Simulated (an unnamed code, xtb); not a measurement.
**Ranking isomers of C3H4BClN2**

9 gas-phase structures of C3H4BClN2, from a drawn sample of its isomers (lower ones may exist). Each was relaxed with GFN2-xTB:

A. `Bc1cc(Cl)[nH]n1`, a singlet
B. `Bn1ccc(Cl)n1`, a singlet
C. `Bc1c[nH]nc1Cl`, a singlet
D. `Bn1cc(Cl)cn1`, a singlet
E. `Bc1n[nH]cc1Cl`, a singlet
F. `Bc1[nH]ncc1Cl`, a singlet
G. `Bc1cc(Cl)n[nH]1`, a singlet
H. `Bc1cn[nH]c1Cl`, a singlet
I. `Bn1nccc1Cl`, a singlet

**Question.** Estimate their order in r2SCAN-D4/def2-SVP energy at these geometries, lowest first.

**Answer.** Calculated order at r2SCAN-D4/def2-SVP: B (0.0), I (9.6), D (9.8), G (56.0), F (56.3), C (57.6), H (61.6), E (78.8), A (80.5) kJ/mol. Less than 1 kcal/mol parts I and D; G and F; F and C; C and H; E and A, so the order within those pairs means little.

Energies above the lowest of each column, in kJ/mol; the last columns are at PBE-D3(BJ)/def2-SVP geometries and were run for some of them only (a dash: not run or not comparable):

```json
{"structure": "B", "GFN2-xTB": "0.0", "HF/STO-3G": "0.0", "r2SCAN-D4/def2-SVP": "0.0", "PBE-D3(BJ)/def2-SVP": "0.0", "CCSD(T)/def2-SVP + ΔMP2/def2-TZVPP": "0.0"}
{"structure": "I", "GFN2-xTB": "6.6", "HF/STO-3G": "7.7", "r2SCAN-D4/def2-SVP": "9.6", "PBE-D3(BJ)/def2-SVP": "9.3", "CCSD(T)/def2-SVP + ΔMP2/def2-TZVPP": "10.8"}
{"structure": "D", "GFN2-xTB": "4.3", "HF/STO-3G": "1.7", "r2SCAN-D4/def2-SVP": "9.8", "PBE-D3(BJ)/def2-SVP": "8.9", "CCSD(T)/def2-SVP + ΔMP2/def2-TZVPP": "9.0"}
{"structure": "G", "GFN2-xTB": "83.4", "HF/STO-3G": "98.1", "r2SCAN-D4/def2-SVP": "56.0", "PBE-D3(BJ)/def2-SVP": "54.5", "CCSD(T)/def2-SVP + ΔMP2/def2-TZVPP": "69.7"}
{"structure": "F", "GFN2-xTB": "81.2", "HF/STO-3G": "98.7", "r2SCAN-D4/def2-SVP": "56.3", "PBE-D3(BJ)/def2-SVP": "54.2", "CCSD(T)/def2-SVP + ΔMP2/def2-TZVPP": "72.3"}
{"structure": "C", "GFN2-xTB": "89.9", "HF/STO-3G": "99.5", "r2SCAN-D4/def2-SVP": "57.6", "PBE-D3(BJ)/def2-SVP": "57.2", "CCSD(T)/def2-SVP + ΔMP2/def2-TZVPP": "68.0"}
{"structure": "H", "GFN2-xTB": "89.9", "HF/STO-3G": "104.0", "r2SCAN-D4/def2-SVP": "61.6", "PBE-D3(BJ)/def2-SVP": "–", "CCSD(T)/def2-SVP + ΔMP2/def2-TZVPP": "–"}
{"structure": "E", "GFN2-xTB": "101.4", "HF/STO-3G": "111.8", "r2SCAN-D4/def2-SVP": "78.8", "PBE-D3(BJ)/def2-SVP": "–", "CCSD(T)/def2-SVP + ΔMP2/def2-TZVPP": "–"}
{"structure": "A", "GFN2-xTB": "102.4", "HF/STO-3G": "114.5", "r2SCAN-D4/def2-SVP": "80.5", "PBE-D3(BJ)/def2-SVP": "–", "CCSD(T)/def2-SVP + ΔMP2/def2-TZVPP": "–"}
```

Every level run on B puts it lowest or level with the lowest. CCSD(T)/def2-SVP + ΔMP2/def2-TZVPP orders those it was run on as B (0.0), D (9.0), I (10.8), C (68.0), G (69.7), F (72.3) kJ/mol. Less than 1 kcal/mol parts D and I; C and G; G and F, so the order within those pairs means little. Flexible structures stand in one conformer each, not always the lowest. Frequencies (GFN2-xTB) were run for B, C, D, F, G, I alone. ΔMP2 is the change of the MP2 energy from the smaller to the larger basis.

Over these structures GFN2-xTB departs from r2SCAN-D4/def2-SVP by 12.9 kJ/mol on average once a common shift is removed. The r2SCAN-D4/def2-SVP energy: about 2.3 s on a shared host (unnamed code).

Hardware for the timed runs behind this: 2 threads of Intel Xeon Platinum 8259CL (Skylake/Cascade Lake). The machines were shared, and the unnamed code was a development build.
